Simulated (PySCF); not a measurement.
Input for PySCF:
```python
from pyscf import gto, scf, dft

mol = gto.Mole()
mol.atom = '''
    Si    0.139638    0.263131   -0.226978
    N     1.254964   -0.894506    0.348613
    N    -1.061488   -0.607451   -1.117483
    F    -0.463623    0.908733    1.115025
    H     0.571981    1.389446   -1.032041
    H     1.846284   -0.600211    1.093339
    H     1.687195   -1.430378   -0.324993
    H    -1.295690   -1.508499   -0.743597
    H    -1.789286   -0.147546   -1.529284
'''
mol.basis = '6-31g'
mol.charge = 0
mol.spin = 0
mol.verbose = 4
mol.build()

mf = dft.RKS(mol)
mf.xc = 'r2scan'
mf.kernel()
g = mf.nuc_grad_method()
grad = g.kernel()
```

**Question.** What does this run give for the dipole moment, total energy, HOMO energy, Mulliken (on the basis functions themselves) charges in atom order, nuclear repulsion energy?

**Answer.** 
The dipole moment comes out as 2.00 D and the total energy is -501.6931 Eh. The HOMO energy is -6.22 eV, the Mulliken (on the basis functions themselves) charges in atom order comes out as Si1 1.27, N2 -1.01, N3 -1.01, F4 -0.46, H5 -0.16, H6 0.35, H7 0.34, H8 0.35, H9 0.34 and the nuclear repulsion energy is 186.3830 Eh.
